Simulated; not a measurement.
The numbers below are computed, except where a source is named.
Pm4+, configuration [Kr] 4d10 4f3 5p6 6s2 (not the ground configuration). Level of theory: Dirac Kohn-Sham, PW91, spin-unpolarised, spherical densities, point nucleus; open shells are shared between the two j in proportion to 2j + 1 (a radial shooting solver on a logarithmic mesh with Libxc functionals).

Unscreened Slater integrals over Kohn-Sham orbitals (cm^-1). Large and small components are both included.

integral          value
F0(6s1/2,6s1/2)   70303
F0(6s1/2,4f7/2)   90871
G3(6s1/2,4f7/2)  4594.4
F0(6s1/2,4f5/2)   90931
G3(6s1/2,4f5/2)  4559.4
F0(6s1/2,5p3/2)   84273
G1(6s1/2,5p3/2)  8318.3
F0(4f7/2,4f7/2)  238870
F2(4f7/2,4f7/2)  115700
F4(4f7/2,4f7/2)   73027
F6(4f7/2,4f7/2)   52660
F0(4f7/2,4f5/2)  239740
F2(4f7/2,4f5/2)  116110
F4(4f7/2,4f5/2)   73280
G2(4f7/2,4f5/2)  115880
G4(4f7/2,4f5/2)   73144
G6(4f7/2,4f5/2)   52746
F0(4f7/2,5p3/2)  155550
F2(4f7/2,5p3/2)   55592
G2(4f7/2,5p3/2)   26690
G4(4f7/2,5p3/2)   21474
F0(4f5/2,4f5/2)  240610
F2(4f5/2,4f5/2)  116520
F4(4f5/2,4f5/2)   73540
F0(4f5/2,5p3/2)  155770
F2(4f5/2,5p3/2)   55332
G2(4f5/2,5p3/2)   26318
G4(4f5/2,5p3/2)   21219
F0(5p3/2,5p3/2)  130290
F2(5p3/2,5p3/2)   70870

Cost: the run behind this took 0.17 s of wall time on one thread (processor not recorded).
